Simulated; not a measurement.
Values are calculated unless marked as measured or tabulated.
Species: He+. Configuration: 1s1.

Level of theory: scalar-relativistic Kohn-Sham, r2SCAN, spin-polarised, spherical densities, finite nucleus; open shells are filled with parallel spins first; meta-GGA in the generalised Kohn-Sham scheme; Gaussian nuclear charge, rms radius 1.6755 fm (a radial shooting solver on a logarithmic mesh with Libxc functionals).

Energy parts (eV):
part                    energy
total                  -54.430
kinetic                 54.436
electron-nucleus      -108.857
Hartree                 16.953
exchange-correlation   -16.962

Orbitals (lengths in bohr, moments of r in powers of bohr; r(max) is where P^2 peaks):
orbital  occ.  eigenvalue (eV)  <r^4>  r(max)
1s up       1         -43.2150  1.480  0.4967

The highest occupied level is 1s up at -43.215 eV. For comparison, the ionisation energy in NIST's Atomic Spectra Database is 54.418 eV (theoretical). In exact Kohn-Sham theory the highest level is minus the ionisation energy, but local and semilocal functionals leave it too shallow, through self-interaction and a potential that decays too fast; potentials with the right tail come closer.

Timing: the run behind this took 0.04 s of wall time on one thread (processor not recorded).
